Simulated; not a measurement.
Reactions of C₂H₉B₂N (`BN(B)CC`).

Computed with an electronic-structure code on PBE0-D4/def2-TZVP structures; ΔE is electronic, products minus reactants. CCSD(T)/CBS is the MP2 limit (def2-TZVPP, def2-QZVPP) plus CCSD(T) − MP2 in def2-TZVPP, frozen cores. This one scheme is used for every species. Functionals use def2-TZVPP. B3LYP here is the variant with VWN-RPA as its local correlation; programs differ in this. Elements past krypton have def2 core potentials. For Sb outer-core shells are correlated without core-valence functions, which leaves a few kJ/mol of doubt a bond. Each species was taken in one conformer, which may not be the lowest.

```tsv
reaction	PBE-D4 (kJ/mol)	HF/CBS(def2) (kJ/mol)	ωB97M-V (kJ/mol)	B3LYP-D4 (kJ/mol)	CCSD(T)/CBS(def2) (kJ/mol)
`BN(B)CC` + `N[SiH2][SiH3]` → `BN[SiH2][SiH3]` + `BNCC`	-49	-37	-42	-45	-40
`BN(B)CC` + `[OH][AlH][OH]` → `B[O][AlH][OH]` + `BNCC`	-46	-57	-45	-50	-41
`BN(B)CC` + `C[SiH](F)P` → `BP[SiH](C)F` + `BNCC`	39	68	58	53	55
`BN(B)CC` + `C[SiH](S)Cl` → `BS[SiH](C)Cl` + `BNCC`	-5	21	8	6	8
`BN(B)CC` + `C[SiH](N)Cl` → `BN[SiH](C)Cl` + `BNCC`	-42	-30	-36	-38	-34
`BN(B)CC` + `[CH3][SbH2]` → `[BH2][SbH][CH3]` + `BNCC`	85	101	98	96	91
```

Largest T1 diagnostic: 0.015, for `[BH2][SbH][CH3]`.

Wall times of runs on species here: PBE0-D4/def2-TZVP vibrational analysis (12 runs), 11 s to 2.9 min each. They ran on 2 to 4 threads of various AMD EPYC, Arm Neoverse and Intel Xeon processors (where recorded), plus one NVIDIA H100 GPU for one of the runs. Some shared hosts and GPUs; development build.
